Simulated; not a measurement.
Molecular dynamics of H$_{7}$OPSSi

input.yaml

```yaml
crystal:
  periodic: [false, false, false]
  atoms:
    - { symbol: Si, position_ang: [-1.0078, -0.1374, 0.0369] }
    - { symbol: S, position_ang: [0.5138, -2.0573, 0.6691] }
    - { symbol: H, position_ang: [-1.2618, -0.9833, -1.1232] }
    - { symbol: H, position_ang: [-1.3949, -0.1821, 1.4338] }
    - { symbol: O, position_ang: [-1.876, 1.2229, -0.232] }
    - { symbol: H, position_ang: [1.7999, -0.8177, 0.5415] }
    - { symbol: P, position_ang: [1.3543, 0.779, -0.2074] }
    - { symbol: H, position_ang: [0.535, -1.9227, 1.9877] }
    - { symbol: H, position_ang: [-1.9164, 1.6964, -1.0575] }
    - { symbol: H, position_ang: [1.6707, 2.0972, -0.5628] }
    - { symbol: H, position_ang: [1.5832, 0.305, -1.4861] }
magnetization:
  spin_polarized: true
basis:
  gaussian: { orbitals: STO-3G }
hamiltonian:
  xc: pbe0
  dispersion: d4
md:
  timestep: 0.5
  n_steps: 150
  ensemble: nve
  temperature: 300.0
  initial_velocities: maxwell_boltzmann
  seed: 549885
```

Launched with:

```bash
$ dft run input.yaml --threads 1 --pin off --max-ram 2048MiB --backend cpu --events-out ev --progress --plain --runs-dir out
```

It starts from a rough guess of a transition structure, not a stationary point.

Output, in part (step lines, the closing report, with atoms numbered from 0):

```
md step     0: t =     0.00 fs  T =   300.0 K  F+E_penalty+E_count = -29802.24471871 eV  E_kin = 0.349002 eV  conserved = -29801.89571671 eV  (24 SCF iters)
[... lines left out ...]
Total energy: -29803.60344272 eV, -1095.2622249121 hartree
Atom 0 at    -1.182672     0.401736     0.010510 Å, force     2.748350     0.141518    -0.252258 eV/Å
Atom 1 at     1.072426    -2.730402     0.924465 Å, force    -1.214096    -4.459782     0.083254 eV/Å
Atom 2 at    -1.473102    -0.844071    -0.619703 Å, force     0.047824    -0.380448    -1.137348 eV/Å
Atom 3 at    -1.652277    -0.037663     1.294398 Å, force     0.170543     0.781512     0.710931 eV/Å
Atom 4 at    -2.227562     1.668115    -0.476600 Å, force     0.301131     1.200842    -1.882211 eV/Å
Atom 5 at     1.046969    -4.295490     0.956607 Å, force     0.133818     4.415159    -0.096038 eV/Å
Atom 6 at     1.227331     0.874885    -0.287639 Å, force    -3.853645     0.517364    -0.699509 eV/Å
Atom 7 at    -0.319320    -2.716368     0.910735 Å, force     1.087100     0.042573     0.018587 eV/Å
Atom 8 at    -1.910275     2.060919    -1.424029 Å, force    -0.386843    -1.328946     2.265111 eV/Å
Atom 9 at     0.799159     2.167348    -0.858237 Å, force     0.730026    -1.351542     0.489121 eV/Å
Atom 10 at     1.110926     0.232253    -1.565252 Å, force     0.235793     0.421751     0.500360 eV/Å
Dipole moment:     0.002458    -0.064656    -0.263988 e Å
```

The steps, from the saved trajectory:

```json
{"time (fs)": "0.0", "T (K)": "300", "potential energy less start (eV)": "0.000", "conserved less start (meV/atom)": "0.00"}
{"time (fs)": "2.5", "T (K)": "600", "potential energy less start (eV)": "-0.352", "conserved less start (meV/atom)": "-0.25"}
{"time (fs)": "5.0", "T (K)": "967", "potential energy less start (eV)": "-0.781", "conserved less start (meV/atom)": "-0.54"}
{"time (fs)": "7.5", "T (K)": "709", "potential energy less start (eV)": "-0.474", "conserved less start (meV/atom)": "0.13"}
{"time (fs)": "10.0", "T (K)": "1159", "potential energy less start (eV)": "-1.008", "conserved less start (meV/atom)": "-0.81"}
{"time (fs)": "12.5", "T (K)": "838", "potential energy less start (eV)": "-0.628", "conserved less start (meV/atom)": "-0.19"}
{"time (fs)": "15.0", "T (K)": "604", "potential energy less start (eV)": "-0.354", "conserved less start (meV/atom)": "-0.07"}
{"time (fs)": "17.5", "T (K)": "1101", "potential energy less start (eV)": "-0.932", "conserved less start (meV/atom)": "-0.05"}
{"time (fs)": "20.0", "T (K)": "1781", "potential energy less start (eV)": "-1.736", "conserved less start (meV/atom)": "-1.18"}
{"time (fs)": "22.5", "T (K)": "1438", "potential energy less start (eV)": "-1.323", "conserved less start (meV/atom)": "0.13"}
{"time (fs)": "25.0", "T (K)": "1814", "potential energy less start (eV)": "-1.769", "conserved less start (meV/atom)": "-0.76"}
{"time (fs)": "27.5", "T (K)": "1177", "potential energy less start (eV)": "-1.020", "conserved less start (meV/atom)": "0.06"}
{"time (fs)": "30.0", "T (K)": "1633", "potential energy less start (eV)": "-1.555", "conserved less start (meV/atom)": "-0.38"}
{"time (fs)": "32.5", "T (K)": "1669", "potential energy less start (eV)": "-1.598", "conserved less start (meV/atom)": "-0.57"}
{"time (fs)": "35.0", "T (K)": "1836", "potential energy less start (eV)": "-1.797", "conserved less start (meV/atom)": "-0.90"}
{"time (fs)": "37.5", "T (K)": "1671", "potential energy less start (eV)": "-1.600", "conserved less start (meV/atom)": "-0.41"}
{"time (fs)": "40.0", "T (K)": "1230", "potential energy less start (eV)": "-1.080", "conserved less start (meV/atom)": "0.10"}
{"time (fs)": "42.5", "T (K)": "1863", "potential energy less start (eV)": "-1.829", "conserved less start (meV/atom)": "-0.95"}
{"time (fs)": "45.0", "T (K)": "1376", "potential energy less start (eV)": "-1.247", "conserved less start (meV/atom)": "0.44"}
{"time (fs)": "47.5", "T (K)": "1846", "potential energy less start (eV)": "-1.809", "conserved less start (meV/atom)": "-0.86"}
{"time (fs)": "50.0", "T (K)": "1544", "potential energy less start (eV)": "-1.449", "conserved less start (meV/atom)": "-0.15"}
{"time (fs)": "52.5", "T (K)": "1753", "potential energy less start (eV)": "-1.690", "conserved less start (meV/atom)": "-0.05"}
{"time (fs)": "55.0", "T (K)": "2255", "potential energy less start (eV)": "-2.287", "conserved less start (meV/atom)": "-1.23"}
{"time (fs)": "57.5", "T (K)": "1995", "potential energy less start (eV)": "-1.976", "conserved less start (meV/atom)": "-0.30"}
{"time (fs)": "60.0", "T (K)": "2173", "potential energy less start (eV)": "-2.186", "conserved less start (meV/atom)": "-0.59"}
{"time (fs)": "62.5", "T (K)": "1541", "potential energy less start (eV)": "-1.443", "conserved less start (meV/atom)": "0.01"}
{"time (fs)": "65.0", "T (K)": "1826", "potential energy less start (eV)": "-1.780", "conserved less start (meV/atom)": "-0.49"}
{"time (fs)": "67.5", "T (K)": "1492", "potential energy less start (eV)": "-1.388", "conserved less start (meV/atom)": "-0.08"}
{"time (fs)": "70.0", "T (K)": "1818", "potential energy less start (eV)": "-1.777", "conserved less start (meV/atom)": "-0.98"}
{"time (fs)": "72.5", "T (K)": "1623", "potential energy less start (eV)": "-1.543", "conserved less start (meV/atom)": "-0.33"}
{"time (fs)": "75.0", "T (K)": "1468", "potential energy less start (eV)": "-1.359", "conserved less start (meV/atom)": "0.01"}
```

All steps were run. The conserved energy stayed within 1.2 meV per atom of its start (net change 0.0064 meV per atom), so the integration is sound. The system heated up, since it started high on the potential surface and ran downhill. A run of 0.075 ps of so small a system gives no equilibrium averages. The orbitals stay closed-shell, which can raise the energy where a bond breaks towards radicals; this wasn't checked here. Limits of this set-up: minimal basis.

The step under study would form Si1–P7, S2–H6 and break Si1–S2, H6–P7. These pairs go: Si1–P7 2.55 → 2.47 Å, S2–H6 1.79 → 1.57 Å, Si1–S2 2.53 → 3.97 Å, H6–P7 1.82 → 5.32 Å. In the last frame they stand as after the step (other bonds may differ from the relaxed reactants and products). It ends as H2S + H5OPSi. Pairs count as bonded within 1.25 times the sum of covalent radii (0.12 Å more for H–H).

Last frame:

```xyz
11
Properties=species:S:1:pos:R:3
Si -1.183 0.402 0.011
S 1.072 -2.730 0.924
H -1.473 -0.844 -0.620
H -1.652 -0.038 1.294
O -2.228 1.668 -0.477
H 1.047 -4.295 0.957
P 1.227 0.875 -0.288
H -0.319 -2.716 0.911
H -1.910 2.061 -1.424
H 0.799 2.167 -0.858
H 1.111 0.232 -1.565
```

The run took 11 min on 1 thread of AMD EPYC 7R43 64-Core Processor (Zen 3), with other jobs on the host, peak memory 0.17 GiB.
